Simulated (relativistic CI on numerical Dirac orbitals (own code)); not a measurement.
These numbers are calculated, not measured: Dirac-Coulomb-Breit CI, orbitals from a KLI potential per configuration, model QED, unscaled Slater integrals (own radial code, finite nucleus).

The strongest absorption lines from the ground level of an ion, among the configurations computed and to levels below about 24700 eV (vacuum wavelength in Å, gf): 0.5033 (0.036), 0.5074 (0.025), 0.5551 (0.083), 0.5651 (0.063), 0.7135 (0.28), 0.7549 (0.27), 3.5938 (0.35), 48.045 (0.011).

Question: Which ion is it?
A. Fr⁸⁶⁺
B. Hg⁷⁷⁺
C. Fr⁸²⁺
D. Fr⁸⁴⁺

Answer: D. Fr⁸⁴⁺ has 3 electrons and the ground level 2s 2S_1/2; the strongest line goes to 2p 2P°_3/2. The pattern of lines fixes the number of electrons, and along that sequence the line energies rise steadily with the charge (about as its square where n changes within one kind of shell, about linearly where n is kept but much faster in heavy ions where fine structure, which grows about as Z⁴, sets the gap, and irregularly where shells cross), which fixes Z. Configurations outside the model, such as inner-shell arrays, can give stronger lines. At this charge energies of transitions that change n are usually good to better than 1 %, and those within a shell (Δn = 0) to a few per cent.

Run time: the calculation behind this needed 1.3 s on one thread (processor not recorded).
